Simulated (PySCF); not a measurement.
CH$_{7}$GaO$_{3}$ (SMILES O.[CH3][Ga]([OH])[OH]), singlet, at a GFN2-xTB geometry (such geometries of metal compounds can be far from the true shape) (in this run its highest filled SCF level lies above zero, so its values depend strongly on the basis, on diffuse functions most of all), atoms displaced at random by about 0.08 Å a coordinate; TPSS/STO-3G, gradient run with PySCF.

Here is a job for PySCF.
```python
from pyscf import gto, scf, dft

mol = gto.Mole()
mol.atom = '''
    Ga    0.12475593   -0.15586018   -0.11063931
    C     1.67106799    1.40449634   -0.53440504
    H     2.22395740    1.01624663   -1.27520077
    H     2.13191668    1.50191823    0.16472544
    H     1.09635252    2.32708926   -0.88307833
    O     0.13353119   -1.56467483    0.87636410
    H     1.13921219   -2.04767768    0.77951396
    O    -1.36303473   -0.28815844   -1.27776492
    H    -1.11687713   -0.31209279   -2.16457689
    O    -1.07260987    0.67360675    1.53099071
    H    -1.09230237   -0.21781237    1.84413713
    H    -2.03597025    0.64276769    0.88097180
'''
mol.basis = 'sto-3g'
mol.verbose = 3
mol.build()

mf = dft.RKS(mol)
mf.xc = 'tpss'
mf.kernel()
g = mf.nuc_grad_method()
g.grid_response = True
grad = g.kernel()
```

Output, abridged:

```
converged SCF energy = -2166.53292262581
--------------- RKS gradients ---------------
         x                y                z
0 Ga    -0.0302514167     0.0242109297     0.0284638268
1 C     0.3391194908     0.0335182584     0.2799572052
2 H    -0.0501513489     0.0324270307     0.0746547413
3 H    -0.2223311258    -0.0577752528    -0.3493313383
4 H    -0.0239229479     0.0216862019    -0.0119699812
5 O    -0.0398979799    -0.0152659751     0.0357214378
6 H     0.0566370219    -0.0342020893    -0.0099363120
7 O     0.0140941227    -0.0069552405    -0.1800759533
8 H    -0.0487798527    -0.0055802965     0.1245746909
9 O     0.0539472541    -0.0987478420     0.0979497791
10 H     0.0057989011     0.1092476297    -0.0472123641
11 H    -0.0542621186    -0.0025633542    -0.0427957322
----------------------------------------------
```
